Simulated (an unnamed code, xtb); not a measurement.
# C5H7AlO: which of two structures lies lower

Structure I: `Cc1co[c]([AlH2])c1`, a singlet. Structure II: a singlet given by its coordinates. Both are isolated molecules in the gas phase, relaxed with PBE-D3(BJ)/def2-SVP; the shapes shown needn't be the lowest conformers.

I (Å):

```
atom    x (Å)    y (Å)   z (Å)
   C   0.5715   1.9001  1.6516
   C  -0.1720   0.6032  1.5484
   C   0.2427  -0.5592  0.9241
   C  -1.7673  -1.0328  1.7410
   C  -1.4685   0.2872  2.0714
  Al  -3.3128  -2.1523  2.0974
   O  -0.6853  -1.5377  1.0264
   H   0.0057   2.7303  1.1798
   H   0.7421   2.1862  2.7103
   H   1.5597   1.8424  1.1555
   H   1.1601  -0.8153  0.3806
   H  -4.5071  -1.4870  2.9277
   H  -3.3606  -3.6609  1.5745
   H  -2.1228   0.9625  2.6375
```

II (Å):

```xyz
14

C     0.3701    0.5374    2.5751
C    -0.4499   -0.3659    1.7204
C    -0.0057   -1.5185    0.9598
C    -1.0649   -1.9103    0.1826
C    -1.7587   -0.1356    1.2719
Al    0.1603    1.7615    1.0122
O    -2.1325   -1.0889    0.3640
H     1.0784    1.5596   -0.2794
H    -0.9677    2.8899    1.1371
H     1.3576    0.1139    2.8243
H    -0.1534    0.8970    3.4800
H     0.9844   -1.9841    1.0110
H    -1.2053   -2.7229   -0.5382
H    -2.5470    0.5518    1.5971
```

Close contacts (Å): C1–C2 1.49, C1–Al6 2.00, C2–C3 1.45, C2–C5 1.40, C2–Al6 2.32, C3–C4 1.37, C4–O7 1.36, C5–O7 1.37, C1–H10 1.10, C1–H11 1.11, C3–H12 1.10, C4–H13 1.10, C5–H14 1.10, Al6–H8 1.60, Al6–H9 1.60.

**Question.** Which of the two would you expect CCSD(T)/def2-SVP + ΔMP2/def2-TZVPP electronic energies to favour?

**Answer.** Structure I; the calculation gives E(II) − E(I) = +5.3 kcal/mol.

Level by level:

```json
{"level": "PBE-D3(BJ)/def2-SVP", "geometry": "PBE-D3(BJ)/def2-SVP", "E(II) − E(I) (kcal/mol)": "+3.7", "departure from the last row (kcal/mol)": "−1.6", "job, with rough time for the two": "optimisation, 61 s"}
{"level": "HF/def2-SVP", "geometry": "PBE-D3(BJ)/def2-SVP", "E(II) − E(I) (kcal/mol)": "+10.6", "departure from the last row (kcal/mol)": "+5.4", "job, with rough time for the two": "part of the CCSD(T) run"}
{"level": "MP2/def2-SVP", "geometry": "PBE-D3(BJ)/def2-SVP", "E(II) − E(I) (kcal/mol)": "+6.2", "departure from the last row (kcal/mol)": "+0.9", "job, with rough time for the two": "part of the CCSD(T) run"}
{"level": "CCSD(T)/def2-SVP", "geometry": "PBE-D3(BJ)/def2-SVP", "E(II) − E(I) (kcal/mol)": "+6.6", "departure from the last row (kcal/mol)": "+1.3", "job, with rough time for the two": "single point"}
{"level": "CCSD(T)/def2-SVP + ΔMP2/def2-TZVPP", "geometry": "PBE-D3(BJ)/def2-SVP", "E(II) − E(I) (kcal/mol)": "+5.3", "departure from the last row (kcal/mol)": "", "job, with rough time for the two": "single point, 55 s"}
```

None of the levels shown reverses the order. The largest departure from CCSD(T)/def2-SVP + ΔMP2/def2-TZVPP is that of HF/def2-SVP, 5.4 kcal/mol. Levels run at GFN2-xTB geometries aren't shown. The last row adds to CCSD(T) the change of the MP2 difference between the two basis sets, here −1.3 kcal/mol.

With thermal terms from frequencies at re-optimised GFN2-xTB minima (ideal gas, soft modes damped towards free rotors, one conformer each, 298.15 K, 1 atm): on the last row, ΔE + ΔZPE = +4.1, ΔH = +4.1, ΔG = +3.8 kcal/mol.

The correlated steps freeze 11 core orbitals. Programs: unnamed code, xtb 6.7.1; the last row on 4 threads of Arm Neoverse V1 on a shared host.

Wall-clock times with 14 atoms in the input: unnamed code (10 runs), 0.18 to 37 s each. They ran on 4 threads of Arm Neoverse V1. Each time covers all that its run computed. The machines were shared, and the unnamed code was a development build.
